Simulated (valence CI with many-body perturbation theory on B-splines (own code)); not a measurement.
## E1 line list for Mc¹¹⁰⁺

Method: configuration interaction combined with many-body perturbation theory (CI+MBPT): three valence electrons over a frozen Dirac-Fock core [He], radial functions for each j: 11 s, 11 p, 10 d, 8 f, 5 g, 2 h, with the one-electron correlation potential Σ1 (screened to all orders), the two-electron term Σ2, the three-electron term Σ3, Breit, model QED; selected single and double excitations, second order for the rest, scaled by the run's own slope (own B-spline code, finite nucleus).

The last digits are not significant, and no measured levels were compared; by estimate large intervals hold to a few tenths of a per cent, small ones and those within an open d or f shell to about a per cent. The start configuration was taken from a lighter ion of the sequence.

Lines 51 to 100 of 600 in falling wavelength, among levels below 53144 eV, chosen from the strongest by gf and those to the six lowest levels. Wavelengths and rates use the calculated energies. Electric multipoles are in the length gauge with retardation, E1 and E2 with the static RPA response of the core. Weak lines are less certain than strong ones. Lines between different terms over intervals too small for the method are left out, as are lines whose strength nearly cancels. The highest levels of a list are the least certain.

Levels are named by their leading jj configuration (3d3/2^4 stands for four electrons in 3d with j = 3/2), which in mixed levels can hold well under half, so a name can repeat and another be missing. Letters in brackets count levels of one name in rising energy.

```tsv
λ vac (Å)	Upper	Lower	A (s⁻¹)	S (a.u.) with core polarisation	S without
26.70	(2s 2p1/2 6d3/2) J=3/2 [b]	(2s 2p1/2 6p1/2) J=1/2 [b]	3.39e+12	1.28e-01	1.28e-01
26.68	(2s 2p1/2 6p3/2) J=1/2	(2s 2p1/2 6s) J=1/2 [b]	3.58e+12	6.71e-02	6.71e-02
26.47	(2s 2p1/2 6p3/2) J=3/2 [b]	(2s 2p1/2 6s) J=1/2 [b]	3.51e+12	1.28e-01	1.28e-01
26.44	(2s 2p1/2 6d3/2) J=3/2 [a]	(2s 2p1/2 6p1/2) J=1/2 [a]	6.25e+12	2.28e-01	2.28e-01
26.43	(2s^2 6d3/2) J=3/2	(2s^2 6p1/2) J=1/2	6.26e+12	2.28e-01	2.28e-01
26.38	(2s 2p1/2 6d3/2) J=5/2	(2s 2p1/2 6p1/2) J=3/2	6.30e+12	3.43e-01	3.43e-01
26.29	(2s 2p1/2 6d3/2) J=3/2 [b]	(2s 2p1/2 6p1/2) J=3/2	2.84e+12	1.02e-01	1.02e-01
26.29	(2s 2p1/2 6p3/2) J=3/2 [a]	(2s 2p1/2 6s) J=1/2 [a]	6.40e+12	2.30e-01	2.30e-01
26.25	(2s^2 6p3/2) J=3/2	(2s^2 6s) J=1/2	6.46e+12	2.31e-01	2.31e-01
26.23	(2s 2p1/2 6p3/2) J=5/2	(2s 2p1/2 6s) J=3/2	6.46e+12	3.45e-01	3.45e-01
26.20	(2s 2p1/2 6p3/2) J=3/2 [b]	(2s 2p1/2 6s) J=3/2	2.88e+12	1.02e-01	1.02e-01
26.18	(2p1/2^2 6p1/2) J=1/2	(2s 2p1/2 6p1/2) J=1/2 [b]	1.73e+12	3.07e-02	3.07e-02
25.91	(2p1/2^2 6s) J=1/2	(2s 2p1/2 6s) J=1/2 [b]	2.06e+12	3.54e-02	3.54e-02
19.56	(2p1/2^2 2p3/2) J=3/2	(2s 2p1/2 2p3/2) J=5/2	1.05e+11	1.55e-03	1.55e-03
15.17	(2s 2p1/2 5d3/2) J=3/2 [b]	(2s 2p1/2 5p1/2) J=1/2 [b]	8.45e+12	5.83e-02	5.83e-02
15.15	(2s 2p1/2 5d3/2) J=1/2	(2s 2p1/2 5p1/2) J=1/2 [b]	1.32e+13	4.52e-02	4.52e-02
15.02	(2p1/2^2 5d3/2) J=3/2	(2p1/2^2 5p1/2) J=1/2	1.55e+13	1.04e-01	1.04e-01
15.02	(2s 2p1/2 5p3/2) J=3/2 [b]	(2s 2p1/2 5s) J=1/2 [b]	8.94e+12	5.98e-02	5.98e-02
15.01	(2s 2p1/2 5p3/2) J=1/2	(2s 2p1/2 5s) J=1/2 [b]	1.42e+13	4.74e-02	4.74e-02
15.01	(2s^2 5d3/2) J=3/2	(2s^2 5p1/2) J=1/2	1.56e+13	1.04e-01	1.04e-01
15.00	(2s 2p1/2 5d3/2) J=3/2 [a]	(2s 2p1/2 5p1/2) J=1/2 [a]	1.54e+13	1.03e-01	1.03e-01
14.97	(2s 2p1/2 5d3/2) J=5/2	(2s 2p1/2 5p1/2) J=3/2	1.57e+13	1.56e-01	1.56e-01
14.94	(2p1/2^2 5p3/2) J=3/2	(2p1/2^2 5s) J=1/2	1.63e+13	1.07e-01	1.07e-01
14.92	(2s 2p1/2 5d3/2) J=3/2 [b]	(2s 2p1/2 5p1/2) J=3/2	7.02e+12	4.60e-02	4.60e-02
14.91	(2s 2p1/2 5p3/2) J=3/2 [a]	(2s 2p1/2 5s) J=1/2 [a]	1.63e+13	1.06e-01	1.06e-01
14.89	(2s^2 5p3/2) J=3/2	(2s^2 5s) J=1/2	1.65e+13	1.08e-01	1.08e-01
14.87	(2s 2p1/2 5p3/2) J=5/2	(2s 2p1/2 5s) J=3/2	1.65e+13	1.61e-01	1.61e-01
14.86	(2s 2p1/2 5p3/2) J=3/2 [b]	(2s 2p1/2 5s) J=3/2	7.37e+12	4.78e-02	4.78e-02
14.61	(2p1/2 2p3/2 3d5/2) J=5/2 [b]	(2p1/2 2p3/2 3p3/2) J=3/2 [b]	1.42e+12	1.31e-02	1.31e-02
14.58	(2p1/2 2p3/2 3d5/2) J=7/2 [b]	(2p1/2 2p3/2 3p3/2) J=5/2 [b]	1.56e+12	1.91e-02	1.91e-02
14.54	(2p1/2^2 3d5/2) J=5/2	(2p1/2^2 3p3/2) J=3/2	1.97e+12	1.79e-02	1.79e-02
14.43	(2s 2p1/2 3d5/2) J=5/2 [a]	(2s 2p1/2 3p3/2) J=3/2 [a]	2.00e+12	1.78e-02	1.78e-02
14.42	(2s 2p3/2 3d5/2) J=7/2 [a]	(2s 2p3/2 3p3/2) J=5/2 [a]	1.60e+12	1.89e-02	1.89e-02
14.41	(2s 2p1/2 3d5/2) J=7/2	(2s 2p1/2 3p3/2) J=5/2	2.02e+12	2.39e-02	2.39e-02
14.38	(2s 2p1/2 3d5/2) J=5/2 [b]	(2s 2p1/2 3p3/2) J=3/2 [b]	1.72e+12	1.52e-02	1.52e-02
14.37	(2p1/2 2p3/2 3d5/2) J=7/2 [a]	(2p1/2 2p3/2 3p3/2) J=5/2 [a]	2.02e+12	2.37e-02	2.37e-02
14.34	(2s 2p3/2 3d5/2) J=5/2 [b]	(2s 2p3/2 3p3/2) J=3/2 [b]	1.76e+12	1.53e-02	1.53e-02
14.30	(2p1/2 2p3/2 3d5/2) J=9/2	(2p1/2 2p3/2 3p3/2) J=7/2	2.07e+12	2.99e-02	2.99e-02
14.22	(2s^2 3d5/2) J=5/2	(2s^2 3p3/2) J=3/2	2.14e+12	1.83e-02	1.83e-02
14.22	(2s 2p3/2 3d5/2) J=9/2	(2s 2p3/2 3p3/2) J=7/2	2.12e+12	3.01e-02	3.01e-02
14.15	(2s 2p3/2 3d5/2) J=7/2 [b]	(2s 2p3/2 3p3/2) J=5/2 [b]	2.17e+12	2.43e-02	2.43e-02
14.04	(2p1/2 2p3/2 3d5/2) J=5/2 [a]	(2p1/2 2p3/2 3p3/2) J=3/2 [a]	1.39e+12	1.14e-02	1.14e-02
7.584	(2s 2p1/2 4d3/2) J=3/2 [b]	(2s 2p1/2 4p1/2) J=1/2 [b]	2.45e+13	2.11e-02	2.11e-02
7.567	(2s 2p1/2 4d3/2) J=1/2	(2s 2p1/2 4p1/2) J=1/2 [b]	3.64e+13	1.56e-02	1.56e-02
7.514	(2s 2p1/2 4p3/2) J=3/2 [b]	(2s 2p1/2 4s) J=1/2 [b]	2.73e+13	2.29e-02	2.29e-02
7.510	(2s 2p1/2 4p3/2) J=1/2	(2s 2p1/2 4s) J=1/2 [b]	4.20e+13	1.76e-02	1.76e-02
7.487	(2s^2 4d3/2) J=3/2	(2s^2 4p1/2) J=1/2	4.55e+13	3.77e-02	3.77e-02
7.484	(2p1/2^2 4d3/2) J=3/2	(2p1/2^2 4p1/2) J=1/2	4.58e+13	3.79e-02	3.79e-02
7.465	(2s 2p1/2 4d3/2) J=3/2 [a]	(2s 2p1/2 4p1/2) J=1/2 [a]	4.42e+13	3.63e-02	3.63e-02
7.464	(2s 2p1/2 4d3/2) J=5/2	(2s 2p1/2 4p1/2) J=3/2	4.60e+13	5.66e-02	5.66e-02
```

The calculation behind this took 1.8 min on one thread of AMD EPYC 7R43 (Zen 3). The host was shared, so the time is rough.
